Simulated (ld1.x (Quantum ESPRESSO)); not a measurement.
Building the ultrasoft potential for Am (LDA (PZ), scalar-relativistic).

* Element: Am (Z = 95)
* Generator: ld1.x (Quantum ESPRESSO) 7.5
* Type: ultrasoft
* Functional: LDA (PZ)
* Relativity: scalar-relativistic
* Frozen core: [Xe] 4f14 5d10
* Valence charge: 17
* Reference configuration: 5f6 6s2 6p6 6d0 7s0 7p0 (charge +3)
* Partial waves: 6s (bound): rcut 1.70, rcutus 1.90 bohr; 7s (bound, empty): rcut 1.70, rcutus 1.90 bohr; 6p (bound): rcut 2.10, rcutus 2.50 bohr; 7p (bound, empty): rcut 2.10, rcutus 2.50 bohr; 6d (bound, empty): rcut 1.55, rcutus 2.20 bohr; 6d channel at -1.05 Ry: rcut 1.55, rcutus 2.20 bohr; 5f (bound): rcut 1.00, rcutus 1.15 bohr; 5f channel at -1.85 Ry: rcut 1.00, rcutus 1.15 bohr
* Local potential: all-electron potential smoothed inside 1.90 bohr (lloc = -1)
* Core correction: none
* Augmentation charge: built from norm-conserving waves at rcut, not smoothed further

Calculated quality:

```json
{
  "Configuration tests": "test run stopped at test 5 of 9 (negative rho), 2 before it not solved",
  "Lowest eigenvalue of the overlap operator": "0.04 (p channel)"
}
```

An occupied level of the Bessel-basis test differs from the generator's by 0.87 Ry, so cutoffs and ghosts were not judged.

Generation and tests took about 2.8 s on one core of a shared server CPU.
